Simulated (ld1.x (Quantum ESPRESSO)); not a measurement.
## uranium (U): variants of one TM semilocal potential

Base potential:

uranium, norm-conserving Troullier–Martins (semilocal form), made with ld1.x (Quantum ESPRESSO) 7.5 (PBE, scalar-relativistic). Core [Xe] 4f14 5d10, reference 5f3 6s2 6p6 6d1.5 7s1.5 7p0. Waves: 6s (bound): rc 1.65 bohr; 6d (bound): rc 3.95 bohr; 5f (bound): rc 1.60 bohr; 6p (bound): rc 2.20 bohr. Local part: the p channel. Core correction: none.

Occupied shells without a wave of their own: 7s. They enter only through the test configuration that unscreens the potential.

All-electron outer shells of the reference configuration (PBE, scalar-relativistic, ld1.x):

| shell | level (eV) | outermost node (bohr) | outermost maximum (bohr) |
| --- | --- | --- | --- |
| 5p | -206.80 | 0.41 | 0.71 |
| 5d | -98.55 | 0.43 | 0.80 |
| 6s | -47.41 | 0.78 | 1.35 |
| 6p | -22.83 | 0.89 | 1.61 |
| 7s | -4.06 | 1.75 | 3.50 |
| 5f | -2.92 | 0.44 | 1.05 |
| 6d | -2.08 | 1.07 | 2.44 |
| 7p | -1.08 | 2.23 | 5.09 |

Cutoffs, loose and tight: the cutoffs (Ry, on a coarse ladder) from which the occupation-weighted sum of valence levels, in a spherical-Bessel basis at the reference potential, stays within 10 and 1 mRy of its value at 400 Ry. They do not see the model core or the augmentation charge, which bear on the density cutoff. Test errors are all-electron minus pseudo excitation energies from the reference, over the configurations 5f3 6s2 6p6 6d1 7s2 7p0; 5f3 6s2 6p6 6d1 7s1 7p0; 5f3 6s2 6p6 6d1 7s0 7p0; 5f3 6s2 6p6 6d1 7s1 7p1; 5f3 6s2 6p6 6d1 7s1.5 7p0; 5f3 6s2 6p6 6d0 7s0 7p0; 5f4 6s2 6p6 6d0 7s1 7p0. A dash means not determined; rows that change the core or the reference have their own tests. The largest error is taken over the tests solved by every variant that gives reliable tests at all: 5f3 6s2 6p6 6d0 7s0 7p0; 5f3 6s2 6p6 6d1 7s0 7p0; 5f3 6s2 6p6 6d1 7s2 7p0.

In the semilocal form every listed channel keeps its own potential, so the choice of the local channel does not act on these tests. It acts once the file is put into the separable form.

A semilocal file is local in each channel, so a ghost entry of none says nothing of the separable form that plane-wave codes build from it.

On the changes marked as counting shells twice: ld1.x takes every shell without a wave as core, so the model core holds the marked electrons as well and exchange and correlation see them twice. This cancels in the reference configuration, but the file is broken for other ones, and its errors say nothing about a proper core correction.

| change | outcome | cutoff, loose | cutoff, tight | bound ghosts | largest test error (meV) |
| --- | --- | --- | --- | --- | --- |
| base | generated | 100 Ry | 110 Ry | none | -308 |
| local potential the d channel | generated | 100 Ry | 110 Ry | none | -308 |
| reference 5f3 6s2 6p6 6d1 7s1.5 7p0 | generated | 100 Ry | 110 Ry | none | -230 over the solved tests; 2 of 7 tests not solved or not reliable |
| wave 5f (bound): rc 1.60 bohr becomes 5f (bound): rc 2.42 bohr | generated | 60 Ry | 90 Ry | none | -307 |
| wave 6d (bound): rc 3.95 bohr becomes 6d (bound): rc 2.38 bohr | generated | 100 Ry | 110 Ry | none | -316 |
| wave 6p (bound): rc 2.20 bohr becomes 6p (bound): rc 1.52 bohr | generated | 100 Ry | 140 Ry | none | -308 |
| core correction a·sin(br)/r model core inside 1.44 bohr (7s counted twice) | generated | 100 Ry | 110 Ry | none | -881 |
| wave 6p (bound): rc 2.20 bohr becomes 6p (bound): rc 2.92 bohr | failed: run_pseudo: Errors in PS-KS equation | – | – | – | – |
| wave 6s (bound): rc 1.65 bohr becomes 6s (bound): rc 1.88 bohr | failed: run_pseudo: Errors in PS-KS equation | – | – | – | – |
| reference 5f3 6s2 6p6 6d2 7s1 7p0 | generated | 100 Ry | 110 Ry | none | -210 |

Q: What comes out with this change to the base: wave 6s (bound): rc 1.65 bohr becomes 6s (bound): rc 1.70 bohr?

A: outcome: failed: the pseudo-atom did not reach self-consistency.

Q: What comes out with this change to the base: type RRKJ, which also changes the form from semilocal to separable; rho0 0.001?

A: outcome: generated, misses its reference levels by 0.21 eV; cutoff, loose: 80 Ry; cutoff, tight: 90 Ry; bound ghosts: none; largest test error (meV): -705.

Timing: 12 timed runs behind this (3 unconverged or failed) lasted 0.63 to 7.4 s of wall time each (median 3.1 s), on one thread (processor not recorded).
